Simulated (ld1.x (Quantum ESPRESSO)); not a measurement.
**einsteinium: PAW pseudisation with PBE, scalar-relativistic reference atom.**

einsteinium (Es), PAW, made with ld1.x (Quantum ESPRESSO) 7.5 (PBE, scalar-relativistic). Core [Xe] 4f14 5d10, reference 5f11 6s2 6p6 6d0 7s1.5 7p0.5. Waves: 6s (bound): rcut 1.40, rcutus 1.52 bohr; 7s (bound): rcut 1.40, rcutus 1.52 bohr; 6p (bound): rcut 1.62, rcutus 1.96 bohr; 7p (bound): rcut 1.62, rcutus 1.96 bohr; 6d (bound, empty): rcut 2.98, rcutus 3.18 bohr; 6d channel at 0.65 Ry: rcut 2.98, rcutus 3.18 bohr; 5f (bound): rcut 1.06, rcutus 1.14 bohr; 5f channel at 3.25 Ry: rcut 1.06, rcutus 1.14 bohr. Local part: all-electron potential smoothed inside 1.74 bohr (lloc = -1). Core correction: a·sin(br)/r model core inside 0.85 bohr. Augmentation charge: PSQ, inside the norm-conserving radii.

- Cutoffs needed: 160 Ry and 260 Ry (the cutoffs (Ry, on a coarse ladder) from which the occupation-weighted sum of valence levels, in a spherical-Bessel basis at the reference potential, stays within 10 and 1 mRy of its value at 400 Ry)
- Ghost test: no extra level below or beside the all-electron valence levels (s, p, d, f tested) (spherical-Bessel basis up to 400 Ry, 20 bohr box)
- Largest excitation error: +61 meV (all-electron minus pseudo) for 5f10 6s2 6p6 6d0 7s2 7p0, out of 7 test configurations
- Lowest eigenvalue of the overlap operator: 0.28 (s channel)
- Density cutoff estimated by the generator: 520 Ry

Run time: the calculation behind this took 3.3 s (wall time) on one thread (processor not recorded).
